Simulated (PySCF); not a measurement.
# A survey of ³³S NMR shifts

PySCF calculation with NMR shieldings at PBE0/pcSseg-1/GIAO and geometry from GFN2-xTB; averaged over atoms made equivalent by symmetry, fast rotation or ring inversion, one computed conformer, no solvent model, relativity neglected.

Shieldings were converted by a linear fit to measured shifts: ³³S (scatter 33.3 ppm rms vs sulfate, solution or neat liquid). Occasional misses reach two or three times the rms, and more in compound classes unlike the fitted ones.

Q: Give the ³³S shifts of `C=c1sc([SiH3])c(C=O)c1=C`, `O=C(F)c1cccs1`, `CS[SiH2]N[SiH2]N(C)C`.

A: 
```csv
compound,environment,δ (ppm)
C=c1sc([SiH3])c(C=O)c1=C,ring sulfur,-111
O=C(F)c1cccs1,aromatic ring sulfur,-71
CS[SiH2]N[SiH2]N(C)C,"sulfur bonded to C, Si",-520
```

Q: Order these by ³³S shift, lowest first.
A. O=c1ccscc1F
B. CN[Si@H](S[SiH3])N(C)C
C. O=C(F)c1cccs1
D. CC#C[Si@@H](F)S[SiH2]F
E. CC[SiH2]S[Si](C)(N)N

A: B (-596 ppm, sulfur bonded to 2 Si), E (-529 ppm, sulfur bonded to 2 Si), D (-481 ppm, sulfur bonded to 2 Si), A (-205 ppm, ring sulfur), C (-71 ppm, aromatic ring sulfur).

Run times: 8 timed runs behind this (PBE0/pcSseg-1 NMR shielding; inputs of 11 to 22 atoms) needed 14 s to 2.6 min of wall time each (median 64 s), on one thread of Intel Xeon 6975P-C or Intel Xeon at 2.5 GHz (where recorded). Some hosts were shared, so the times are rough.
